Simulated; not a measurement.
Reactions of C2H8AlB (`C[B](C)[AlH2]`).

Computed with an electronic-structure code on PBE0-D4/def2-TZVP structures; ΔE is electronic, products minus reactants. CBS: MP2 limit from def2 TZ/QZ plus the TZ coupled-cluster correction, frozen cores. This one scheme is used for every species. Double bonds are as drawn, so ΔE can hold a change between cis and trans. DFT in def2-TZVPP. B3LYP here is the variant with VWN-RPA as its local correlation; programs differ in this. def2 core potentials past Kr. For Br, Ga, Sn outer-core shells are correlated without core-valence functions, which leaves a few kJ/mol of doubt a bond. Scalar relativity is left out up to krypton. One conformer a species, not always the lowest.

| reaction | PBE0-D4 (kJ/mol) | PBE-D4 (kJ/mol) | ωB97M-V (kJ/mol) | B3LYP-D4 (kJ/mol) |
| --- | --- | --- | --- | --- |
| `C[B](C)[AlH2]` + `C=C(N)[SiH3]` → `CB(C)[SiH3]` + `C=[C](N)[AlH2]` | -33 | -33 | -33 | -33 |
| `C[B](C)[AlH2]` + HCl → `CCl` + `C[BH][AlH2]` | 74 | 73 | 72 | 70 |
| `C[B](C)[AlH2]` + `N/C=[CH]/[SnH3]` → `[AlH2]/[CH]=[CH]/[SnH3]` + `CB(C)N` | -198 | -193 | -215 | -210 |
| `C[B](C)[AlH2]` + `[OH][SnH2][Br]` → `C[O][SnH2][Br]` + `C[BH][AlH2]` | 105 | 104 | 103 | 98 |
| `C[B](C)[AlH2]` + tert-butanol → `CC(C)(C)[O][AlH2]` + `CBC` | -165 | -161 | -181 | -183 |
| `C[B](C)[AlH2]` + `[SiH3]BO[SiH3]` → `[AlH2][BH]O[SiH3]` + `CB(C)[SiH3]` | -2 | -1 | -2 | -2 |
| `C[B](C)[AlH2]` + `C=N` → `C=[N][AlH2]` + `CBC` | -114 | -113 | -125 | -128 |
| `C[B](C)[AlH2]` + `[OH][GaH2]` → `[AlH2][O][GaH2]` + `CBC` | -180 | -172 | -196 | -196 |
| `C[B](C)[AlH2]` + `C[O][AlH][F]` → `C[O][Al]([CH3])[F]` + `C[BH][AlH2]` | 0 | 1 | -2 | -1 |
| `C[B](C)[AlH2]` + CH₃NH₂ → `CNB(C)C` + `[AlH3]` | -171 | -168 | -181 | -179 |

Question: Give the CCSD(T)/CBS values in the same order. (Estimate.)

Answer: Computed: -31, 72, -216, 102, -178, -2, -119, -193, -1, -177 kJ/mol.

Largest T1 diagnostic: 0.015, for `[OH][GaH2]`.

Wall-clock times of runs on species here (2 to 17 atoms): PBE-D4/def2-TZVPP single point (26 runs), 0.25 to 8 s each on 2 to 4 threads, plus one NVIDIA H100 GPU for one of the runs; PBE0-D4/def2-TZVP vibrational analysis (22 runs), 1.5 s to 3.7 min each on 2 to 4 threads. They ran on various AMD EPYC, Arm Neoverse and Intel Xeon processors (where recorded). Some hosts and some GPUs were shared with other jobs. The program was a development build.
